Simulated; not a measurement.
The structure below was handed to an optimiser as a first guess. [Ge(O)H]+, start shape: bent 90.

```xyz
3

Ge    -0.0383     0.0000    -0.7439
O      1.1350     0.0000     0.4294
H     -1.0967     0.0000     0.3145
```
Charge +1, spin multiplicity 1.

Calculation: Hartree-Fock/def2-TZVP, restricted.

After 8 energy evaluations the energy has fallen by 45.4 kcal/mol and the intended bonds are there, in a shape that is linear. The end point (C∞v): minimum.

Final distances Ge1–O2 1.557 Å, Ge1–H3 1.503 Å; angles at Ge1 180°.

Bonds are judged by distance (1.2 times the sum of covalent radii, 1.32 for bridging hydrogen, 1.5 where pieces are held stiffly; atoms across a flat four-ring of two O, N, S or halogen bridges, and doubly bridged s-block atoms, are not joined).
